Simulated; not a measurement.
Reaction (formal exchange of groups at the Si–C bond): `OC[SiH2]O` + `C[SiH2]O[SiH3]` → `O[SiH2][SiH2]O[SiH3]` + `CCO`

Computed with an electronic-structure code on PBE0-D4/def2-TZVP structures; ΔE is electronic, products minus reactants. CCSD(T)/CBS is the MP2 limit (def2-TZVPP, def2-QZVPP) plus CCSD(T) − MP2 in def2-TZVPP, frozen cores. This one scheme is used for every species. Functionals use def2-TZVPP. Each species was taken in one conformer, which may not be the lowest.

`OC[SiH2]O`:

Z-matrix (Å, degrees):
```
C
Si 1 1.881
O 1 1.422 2 110.3
H 1 1.101 2 111.0 3 -123.9
H 1 1.094 2 110.6 3 118.3
O 2 1.658 1 107.3 3 47.6
H 2 1.492 1 111.0 3 168.9
H 2 1.482 1 110.8 3 -67.8
H 3 0.962 1 108.0 2 -44.8
H 6 0.957 2 117.7 1 92.1
```

`C[SiH2]O[SiH3]`:

Z-matrix (Å, degrees):
```
C
Si 1 1.856
H 1 1.092 2 110.9
H 1 1.093 2 110.3 3 -119.8
H 1 1.092 2 110.9 3 120.4
O 2 1.640 1 109.0 3 -60.2
H 2 1.489 1 110.7 3 179.8
H 2 1.489 1 110.7 3 59.8
Si 6 1.632 2 145.8 1 179.9
H 9 1.483 6 108.3 2 -179.8
H 9 1.487 6 110.4 2 -60.0
H 9 1.487 6 110.4 2 60.4
```

`O[SiH2][SiH2]O[SiH3]`:

Z-matrix (Å, degrees):
```
Si
Si 1 2.355
O 1 1.655 2 111.1
H 1 1.493 2 109.4 3 123.0
H 1 1.485 2 110.7 3 -117.5
O 2 1.650 1 109.6 3 -52.5
H 2 1.488 1 111.5 3 -171.6
H 2 1.490 1 111.0 3 67.8
H 3 0.959 1 116.9 2 63.1
Si 6 1.630 2 143.9 1 41.1
H 10 1.485 6 110.9 2 76.8
H 10 1.494 6 109.8 2 -42.8
H 10 1.481 6 109.0 2 -161.8
```

`CCO`:

```xyz
9

C     0.369   -0.208    0.809
C    -0.558   -0.044   -0.375
O    -0.151    0.986   -1.253
H    -0.003   -0.977    1.490
H     0.457    0.731    1.361
H     1.370   -0.510    0.486
H    -1.558    0.239   -0.037
H    -0.659   -0.998   -0.913
H     0.733    0.781   -1.567
```

Question: Is it downhill or uphill in electronic energy at CCSD(T)/CBS, and by how much? (An estimate is asked.)

Answer: the program gave: Uphill: ΔE = +38.9 kJ/mol.

Question: What do these levels give: revPBE-D4, r2SCAN0-D4, ωB97X-V, PBE-QIDH, PBE, r2SCAN, BHLYP, CAM-B3LYP, LC-ωPBE, RPA@PBE/def2-TZVPP, SCS-MP2/def2-QZVPP, MP2/CBS(def2)? (Estimate.)

Answer: the program gave: revPBE-D4 28.0, r2SCAN0-D4 38.5, ωB97X-V 36.3, PBE-QIDH 38.0, PBE 29.4, r2SCAN 38.9, BHLYP 40.6, CAM-B3LYP 41.2, LC-ωPBE 38.9, RPA@PBE/def2-TZVPP 35.4, SCS-MP2/def2-QZVPP 43.4, MP2/CBS(def2) 46.0 kJ/mol.

Largest T1 diagnostic among the species: 0.012.

Leaving LDA and LC-ωPBE aside and taking each functional with its dispersion term where it has one, the values, not all of them listed here, spread over 18.5 kJ/mol, from PBE-D4 to ωB97M-V. At CCSD(T), def2-SVP lies −11.5 kJ/mol from the extrapolated value and def2-TZVPP −0.9 kJ/mol.

Wall times of runs on species here (9 to 13 atoms): revPBE-D4/def2-TZVPP single point (4 runs), 1.8 to 4.7 s each; PBE0-D4/def2-TZVPP single point (4 runs), 2.2 to 6.5 s each; r2SCAN0-D4/def2-TZVPP single point (4 runs), 3.4 to 11 s each; wB97M-V/def2-TZVPP single point (4 runs), 7 to 23 s each; MP2/def2-QZVPP single point (3 runs), 15 to 45 s each; PBE0-D4/def2-TZVP vibrational analysis (4 runs), 63 s to 6.1 min each. They ran on 2 to 4 threads of Arm Neoverse V1 (where recorded). Some hosts were shared with other jobs. The program was a development build.
